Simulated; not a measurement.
`[SeH][SiH]1CO1` → `OC1[SiH2][Se]1`  (isomerisation)

Program: an electronic-structure code. Geometries: PBE0-D4/def2-TZVP. ΔE: electronic, gas phase. CCSD(T)/CBS adds triple-zeta CCSD(T) − MP2 to the extrapolated MP2 energy (def2 sets, frozen cores). Functionals use def2-TZVPP. B3LYP here is the variant with VWN-RPA as its local correlation; programs differ in this. HSE06 is defined as in plane-wave codes. For Se outer-core shells are correlated without core-valence functions, which leaves a few kJ/mol of doubt a bond. Scalar relativity is left out up to krypton. Each species was taken in one conformer, which may not be the lowest.

```csv
level,ΔE (kJ/mol),difference from CCSD(T)/CBS
BLYP-D4,58.5,-2.9
B2PLYP,63.0,1.6
B3LYP,62.2,0.8
HSE06,55.0,-6.4
HF/def2-SVP,49.3,-12.1
HF/def2-TZVPP,69.5,8.1
MP2/def2-QZVPP,61.4,0.0
SCS-MP2/def2-QZVPP,65.2,3.8
HF/CBS(def2),71.8,10.4
CCSD/CBS(def2),64.6,3.2
CCSD(T)/CBS,61.4,0
```

Largest T1 diagnostic among the species: 0.012.

Leaving LDA and LC-ωPBE aside and taking each functional with its dispersion term where it has one, the values, not all of them listed here, spread over 16.1 kJ/mol, from revPBE-D4 to B97M-V. LDA lies −4.5 kJ/mol from PBE without D4. At CCSD(T), def2-SVP lies −13.4 kJ/mol from the extrapolated value and def2-TZVPP +1.4 kJ/mol. In def2-TZVPP, CCSD(T) changes the Hartree–Fock value by −6.7 kJ/mol (the triples alone add −3.2 kJ/mol) and MP2 changes it by −8.1 kJ/mol.

CCSD(T)/CBS has its own doubt, a few kJ/mol and more with outer-core shells, so smaller differences from it don't rank the levels.

Wall times of runs on species here (8 atoms): revPBE-D4/def2-TZVPP single point (2 runs), 1.4 to 1.8 s each; LC-wPBE/def2-TZVPP single point (2 runs), 1.9 to 2.3 s each; MP2/def2-QZVPP single point (2 runs), 13 to 16 s each; PBE0-D4/def2-TZVP vibrational analysis (2 runs), 79 s to 1.7 min each. They ran on 4 threads of Arm Neoverse V1 or Arm Neoverse V2. The hosts were shared, so the times are rough. The program was a development build.
